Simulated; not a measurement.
Geometry (Å), basis def2-TZVP:
```xyz
5

F      1.79344    -0.56754    -0.02876
C      0.84370     0.56482    -0.05143
C     -0.38041     0.04330     0.00036
F     -1.48751     0.90605    -0.00735
H     -0.75065    -0.99403     0.05207
```

Output of a run of the program:

```
Functional definition: B3LYP
integrals: 0.03 GiB planned
716 factors; their error is unknown
mean field: 0.36 GiB planned
mean field evaluation 1: about -7521.9737 eV, gradient 4.2e1 eV
mean field evaluation 2: about -7517.4949 eV, gradient 6.7e1 eV
mean field evaluation 4: about -7525.2691 eV, gradient 3.1e0 eV
mean field evaluation 8: about -7525.3043 eV, gradient 3.7e-1 eV
mean field evaluation 16: about -7525.3045 eV, gradient 2.0e-5 eV
mean field -7525.30445910 eV, -276.5498380372 hartree, gradient 2.0e-5 eV, S^2 0.000000; 0 other end points of the search recorded, 0 dependent functions left out
the calculation of the forces begins
reference -7525.30463571 eV, -276.5498445278 hartree; 16, 16 occupied and 114, 114 virtual orbitals, 716 factors
relax step   1: F+E_penalty+E_count = -7525.40105532 eV  Δ(F+E_penalty+E_count) = +0.000e0 eV  max|allowed force component| = 4.579e-1 eV/Å  Δτ_max = 0.0000 Å  (27 SCF iters, accepted)
these checks for a lower state are left out or cut short: starts, cluster_reference, orbital_swaps, neighbouring_geometries, increment
integrals: 0.03 GiB planned
716 factors; their error is unknown
mean field: 0.36 GiB planned
mean field -7525.31411404 eV, -276.5501928500 hartree, gradient 1.2e-5 eV, S^2 0.000000; 0 other end points of the search recorded, 0 dependent functions left out
the calculation of the forces begins
reference -7525.31429093 eV, -276.5501993503 hartree; 16, 16 occupied and 114, 114 virtual orbitals, 716 factors
relax step   2: F+E_penalty+E_count = -7525.41086033 eV  Δ(F+E_penalty+E_count) = -9.805e-3 eV  max|allowed force component| = 2.578e-1 eV/Å  Δτ_max = 0.0208 Å  (33 SCF iters, accepted)
these checks for a lower state are left out or cut short: starts, cluster_reference, orbital_swaps, neighbouring_geometries, increment
integrals: 0.03 GiB planned
716 factors; their error is unknown
mean field: 0.37 GiB planned
mean field -7525.31794622 eV, -276.5503336800 hartree, gradient 1.2e-5 eV, S^2 0.000000; 0 other end points of the search recorded, 0 dependent functions left out
the calculation of the forces begins
reference -7525.31812281 eV, -276.5503401693 hartree; 16, 16 occupied and 114, 114 virtual orbitals, 716 factors
relax step   3: F+E_penalty+E_count = -7525.41478384 eV  Δ(F+E_penalty+E_count) = -3.924e-3 eV  max|allowed force component| = 1.310e-1 eV/Å  Δτ_max = 0.0190 Å  (32 SCF iters, accepted)
these checks for a lower state are left out or cut short: starts, cluster_reference, orbital_swaps, neighbouring_geometries, increment
integrals: 0.03 GiB planned
716 factors; their error is unknown
mean field: 0.37 GiB planned
mean field evaluation 32: about -7525.3009 eV, gradient 4.4e-4 eV
mean field -7525.31818724 eV, -276.5503425374 hartree, gradient 1.2e-5 eV, S^2 0.000000; 0 other end points of the search recorded, 0 dependent functions left out
the calculation of the forces begins
reference -7525.31836356 eV, -276.5503490169 hartree; 16, 16 occupied and 114, 114 virtual orbitals, 716 factors
relax step   4: F+E_penalty+E_count = -7525.41505040 eV  Δ(F+E_penalty+E_count) = -2.666e-4 eV  max|allowed force component| = 3.303e-2 eV/Å  Δτ_max = 0.0030 Å  (34 SCF iters, accepted)
these checks for a lower state are left out or cut short: starts, cluster_reference, orbital_swaps, neighbouring_geometries, increment
integrals: 0.03 GiB planned
716 factors; their error is unknown
mean field: 0.36 GiB planned
mean field -7525.31819236 eV, -276.5503427254 hartree, gradient 1.2e-5 eV, S^2 0.000000; 0 other end points of the search recorded, 0 dependent functions left out
the calculation of the forces begins
reference -7525.31836867 eV, -276.5503492045 hartree; 16, 16 occupied and 114, 114 virtual orbitals, 716 factors
relax step   5: F+E_penalty+E_count = -7525.41505578 eV  Δ(F+E_penalty+E_count) = -5.379e-6 eV  max|allowed force component| = 2.847e-2 eV/Å  Δτ_max = 0.0007 Å  (34 SCF iters, accepted)
these checks for a lower state are left out or cut short: starts, cluster_reference, orbital_swaps, neighbouring_geometries, increment
integrals: 0.03 GiB planned
716 factors; their error is unknown
mean field: 0.36 GiB planned
mean field -7525.31820888 eV, -276.5503433325 hartree, gradient 1.2e-5 eV, S^2 0.000000; 0 other end points of the search recorded, 0 dependent functions left out
the calculation of the forces begins
reference -7525.31838516 eV, -276.5503498106 hartree; 16, 16 occupied and 114, 114 virtual orbitals, 716 factors
relax step   6: F+E_penalty+E_count = -7525.41506545 eV  Δ(F+E_penalty+E_count) = -9.672e-6 eV  max|allowed force component| = 9.676e-3 eV/Å  Δτ_max = 0.0019 Å  (34 SCF iters, accepted)
these checks for a lower state are left out or cut short: starts, cluster_reference, orbital_swaps, neighbouring_geometries, increment
integrals: 0.03 GiB planned
716 factors; their error is unknown
mean field: 0.36 GiB planned
mean field -7525.31821613 eV, -276.5503435988 hartree, gradient 1.2e-5 eV, S^2 0.000000; 0 other end points of the search recorded, 0 dependent functions left out
the calculation of the forces begins
reference -7525.31839242 eV, -276.5503500773 hartree; 16, 16 occupied and 114, 114 virtual orbitals, 716 factors
relax step   7: F+E_penalty+E_count = -7525.41507468 eV  Δ(F+E_penalty+E_count) = -9.231e-6 eV  max|allowed force component| = 5.415e-4 eV/Å  Δτ_max = 0.0012 Å  (34 SCF iters, accepted)
integrals: 0.03 GiB planned
716 factors; their error is unknown
mean field: 0.36 GiB planned
mean field evaluation 64: about -7525.3182 eV, gradient 1.2e-5 eV
mean field -7525.31821613 eV, -276.5503435988 hartree, gradient 1.2e-5 eV, S^2 0.000000; 1 other end points of the search recorded, 0 dependent functions left out
the calculation of the forces begins
reference -7525.31839242 eV, -276.5503500773 hartree; 16, 16 occupied and 114, 114 virtual orbitals, 716 factors
Total energy: -7525.41525097 eV, -276.5539095633 hartree
Atom 0 at     1.757211    -0.577998    -0.027432 Å, force     0.000003     0.000150     0.000021 eV/Å
Atom 1 at     0.849703     0.561670    -0.051457 Å, force    -0.000541    -0.000453    -0.000044 eV/Å
Atom 2 at    -0.383564     0.052220     0.000083 Å, force     0.000355    -0.000028     0.000120 eV/Å
Atom 3 at    -1.496475     0.903161    -0.007010 Å, force     0.000094    -0.000068    -0.000013 eV/Å
Atom 4 at    -0.708301    -0.986456     0.050704 Å, force     0.000090     0.000399    -0.000084 eV/Å
Dipole moment:    -0.454321    -0.427488     0.028811 e Å
```

Q: Write an input that produces this run.

A: Several could match; the one computed here: 
Input:
```yaml
crystal:
  periodic: [false, false, false]
  atoms:
    - {symbol: F, position_ang: [1.79343989, -0.56754376, -0.02876031]}
    - {symbol: C, position_ang: [0.84369965, 0.56482158, -0.05143351]}
    - {symbol: C, position_ang: [-0.38040877, 0.04330021, 0.00035842]}
    - {symbol: F, position_ang: [-1.48750590, 0.90604879, -0.00734816]}
    - {symbol: H, position_ang: [-0.75065018, -0.99403014, 0.05207171]}
basis:
  gaussian:
    orbitals: def2-TZVP
hamiltonian:
  xc: b3lyp
  dispersion: d3bj
total_charge: -1
relax: {f_tol: 0.002, max_steps: 150}
```
